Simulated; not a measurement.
Rf3+, configuration [Rn] 5f14 7s1.

Method: scalar-relativistic Kohn-Sham, r2SCAN, spin-unpolarised, spherical densities, finite nucleus; meta-GGA in the generalised Kohn-Sham scheme; Fermi nuclear charge, rms radius 5.95 fm (estimated from 0.836 A^(1/3) + 0.57 fm); computed with a radial shooting solver on a logarithmic mesh with Libxc functionals.

Energy parts (hartree):
total: -38464.0363
kinetic: 48112.2919
electron-nucleus: -99911.4774
Hartree: 13926.8967
exchange-correlation: -591.7476

Orbitals (lengths in bohr, moments of r in powers of bohr; <r^-3> diverges for s and p1/2; r(max) is where P^2 peaks):
\begin{tabular}{lrrrrr}
orbital & occ. & eigenvalue (hartree) & <r> & r(max) & <r^-3> \\ \hline
1s & 2 & -5800.415 & 0.01124 & 0.006350 & - \\
2s & 2 & -1142.201 & 0.04711 & 0.03946 & - \\
2p & 6 & -900.0974 & 0.04576 & 0.03520 & 81720 \\
3s & 2 & -300.7441 & 0.1221 & 0.1129 & - \\
3p & 6 & -235.1546 & 0.1294 & 0.1190 & 20870 \\
3d & 10 & -188.7255 & 0.1187 & 0.09809 & 2027 \\
4s & 2 & -83.06433 & 0.2614 & 0.2502 & - \\
4p & 6 & -61.71217 & 0.2872 & 0.2737 & 5852 \\
4d & 10 & -43.92849 & 0.2967 & 0.2762 & 530.8 \\
4f & 14 & -26.44401 & 0.2851 & 0.2353 & 123.2 \\
5s & 2 & -20.50730 & 0.5272 & 0.5064 & - \\
5p & 6 & -13.62595 & 0.6009 & 0.5701 & 1539 \\
5d & 10 & -7.40276 & 0.6887 & 0.6318 & 119.6 \\
6s & 2 & -3.94356 & 1.141 & 1.049 & - \\
6p & 6 & -2.29273 & 1.430 & 1.276 & 249.3 \\
5f & 14 & -1.70630 & 0.9311 & 0.7399 & 16.53 \\
7s & 1 & -1.01431 & 2.726 & 2.496 & - \\
\end{tabular}

The highest occupied level is 7s at -27.601 eV. For comparison, the ionisation energy in NIST's Atomic Spectra Database is 31.87 eV (theoretical). In exact Kohn-Sham theory the highest level is minus the ionisation energy, but local and semilocal functionals leave it too shallow, through self-interaction and a potential that decays too fast; potentials with the right tail come closer. The electron density at the nucleus is 1.95e+07 e/bohr^3 (large components only). Summed over all electrons, <r^2> = 51.26 bohr^2, which gives a Langevin (diamagnetic) susceptibility term of -40.6 x 10^-6 cm^3/mol. The density falls to 0.001 e/bohr^3 at r = 3.82 bohr.

Beside tabulated values, note that spin-unpolarised runs miss the spin-polarisation part of the exchange energy of open shells, and scalar-relativistic runs lack spin-orbit coupling.

Cost: the calculation behind this took 0.16 s (wall time) on one thread (processor not recorded).
